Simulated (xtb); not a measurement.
xtb was given this input:
```
$ xtb mol.xyz --gfn 1 --chrg 1 --json

# file mol.xyz
3

N     -0.00000000    -0.00000000    -0.43539476
N      0.00000000     0.00000000     0.64482984
H     -0.00000000    -0.00000000    -1.46604558
```

Question: What HOMO-LUMO gap does GFN1-xTB (xtb) give?

Answer: 7.09 eV

Question: Estimate the total energy that GFN1-xTB returns for this input.

Answer: -6.304178 Ha

Question: What is the computed partial charges in atom order (GFN1-xTB)?

Answer: N1 0.24, N2 0.35, H3 0.41
